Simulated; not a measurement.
```yaml
crystal:
  periodic: [false, false, false]
  atoms:
    - {symbol: C, position_ang: [0.525185, 1.621827, -1.162641]}
    - {symbol: S, position_ang: [1.429077, 0.055485, -0.922587]}
    - {symbol: Zn, position_ang: [0.147863, -1.021193, 0.432519]}
    - {symbol: N, position_ang: [-1.001908, -1.840823, 1.573421]}
    - {symbol: H, position_ang: [1.125756, 2.222220, -1.846171]}
    - {symbol: H, position_ang: [0.413094, 2.170803, -0.228880]}
    - {symbol: H, position_ang: [-0.452154, 1.458868, -1.614340]}
    - {symbol: H, position_ang: [-0.695134, -2.005852, 2.521070]}
    - {symbol: H, position_ang: [-1.491789, -2.661334, 1.247619]}
basis:
  gaussian: {orbitals: cc-pVDZ}
magnetization: {spin_polarized: true, initial_magnetization: 1}
hamiltonian: {xc: {name: wB97}}
output: {forces: true}
```

```sh
$ dft run in.yaml --threads 4 --pin off --events-out ev --progress --plain --max-ram 10444MiB
```

Output, abridged:

```
Error: a molecule whose nuclei and cores have a total charge of 64 cannot have a net charge of 0 together with 1 unpaired electrons
```

(1) Something in this input is off. What?

Results:

(1) The number of unpaired electrons doesn't fit the electron count. The program refused the input.
